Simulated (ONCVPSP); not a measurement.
## Plane-wave convergence, ONCV potential for curium (Cm)

ONCVPSP 4.0.1 input, shortened (lines: element, Z, core and valence counts, functional; n l f; lmax; l rc ep ncon nbas qcut; lloc lpopt rc5 dvloc0; l nproj debl; icmod fcfact rcfact), PBEsol, scalar-relativistic:

```
  Cm 96.00   13    5  -116133      upf
    1    0    2.00
    2    0    2.00
    2    1    6.00
    3    0    2.00
    3    1    6.00
    3    2   10.00
    4    0    2.00
    4    1    6.00
    4    2   10.00
    4    3   14.00
    5    0    2.00
    5    1    6.00
    5    2   10.00
    5    3    7.00
    6    0    2.00
    6    1    6.00
    6    2    1.00
    7    0    1.75
    3
    0    2.20    0.00    4    8    5.70
    1    2.80    0.00    4    7    4.20
    2    3.25    0.00    5   10    4.10
    3    1.00    0.00    4    7   10.80
    4    3    0.95    2.00
    0    2    2.40
    1    2    2.60
    2    1    1.80
    3    1    3.20
    0    0.00    0.00
```

Problem. For each optimised wave give the share of its norm inside rc, the residual kinetic energy above qcut (Ha) and the cutoffs (Ha) for errors of 10, 1, 0.1 and 0.01 mHa per electron.

Solution.

```csv
wave,norm inside rc,residual KE,10 mHa,1 mHa,0.1 mHa,0.01 mHa
6s,0.963,2.7e-06,8.6,11.4,13.4,15.2
7s,0.081,4.2e-06,7.0,10.8,13.3,15.6
6p,0.958,1.2e-06,4.5,6.0,7.0,8.1
p projector 2,0.165,9.5e-05,4.5,5.7,8.0,24.4
6d,0.635,2.8e-06,4.0,5.6,6.8,7.8
5f,0.401,9.8e-03,58.1,164.2,201.6,265.4
```

The occupied waves need 164 Ha and 202 Ha for 1 and 0.1 mHa. Note: ghosts flagged at negative energy: s at -213.1 eV, d at -15.5 eV; no localised positive-energy state flagged. A true bound ghost makes a file unfit for plane-wave use. 4 of 4 tests not solved or not reliable.

Time and hardware: the ONCVPSP run behind this took 4.8 s of wall time on one thread (processor not recorded). Command: `oncvpsp.x < Cm.dat > Cm.out`.
